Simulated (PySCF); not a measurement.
Order these species by their calculated properties.

All species are isolated and taken at one optimised geometry, non-relativistic unless stated. Electronic properties by PySCF.

Dipoles, sizes and rotational constants follow the conformer. The torsions of the flexible species, by atom-mapped SMILES:
- `[CH2:1]=[C:2]([O:3][SiH3:4])[O:5][CH2:6][F:7]`: C1–C2–O3–Si4 10°, C1–C2–O5–C6 -169°, C2–O5–C6–F7 73°
- `[CH2:1]=[C:2]1[SiH2:3][O:4][Si@@:5]1([CH3:6])[CH2:7][Cl:8]`: O4–Si5–C7–Cl8 178°
- `[CH2:1]=[C:2]1[SiH2:3][O:4][Si@@:5]1([Cl:6])[CH2:7][CH3:8]`: O4–Si5–C7–C8 -177°
- `[CH2:1]=[C:2]([C:3]#[N:4])[SiH:5]([CH3:6])[CH3:7]`: C1–C2–Si5–C6 120°
- `[H]/[N:1]=[CH:2]\[C:3]1=[CH:4][SiH2:5][S:6]1`: N1–C2–C3–C4 180°

The conformers of `C=C1C[SiH2]O[Si@]1(C)Cl` and `C=C1[SiH2]OC[Si@]1(C)Cl` aren't listed.

Task: Rank by lowest singlet excitation, highest first (TDDFT wB97X-D/def2-SVPD at GFN2-xTB geometries).
A. `C=C(O[SiH3])OCF`
B. `C=C1C[SiH2]O[Si@]1(C)Cl`
C. `C=C1[SiH2]OC[Si@]1(C)Cl`
D. `C=C1[SiH2]O[Si@@]1(C)CCl`

Result: B (6.35 eV), A (6.16 eV), D (5.11 eV), C (4.96 eV).

Task: Rank by HOMO–LUMO gap, lowest first (wB97X-D/def2-SVPD at GFN2-xTB geometries).
A. `C=C(O[SiH3])OCF`
B. `C=C1[SiH2]O[Si@@]1(Cl)CC`
C. `C=C1C[SiH2]O[Si@]1(C)Cl`
D. `C=C1[SiH2]OC[Si@]1(C)Cl`

Result: D (9.89 eV), B (10.12 eV), A (10.25 eV), C (10.63 eV).

Task: Rank by smallest rotational constant, highest first (GFN2-xTB).
A. `C=C1CN([SiH3])C1=C`
B. `[H]/N=C\C1=C[SiH2]S1`
C. `[SiH](C)(C(=C)C#N)C`
D. `C=C1[SiH2]O[Si@@]1(Cl)CC`

Result: C (1.406 GHz), B (1.317 GHz), A (1.165 GHz), D (0.833 GHz).

Run times: 8 timed runs behind this (inputs of 11 to 17 atoms) needed 36 s to 2.9 min of wall time each (median 79 s), on one thread of various Arm Neoverse and Intel Xeon processors. The hosts were shared, so the times are rough.
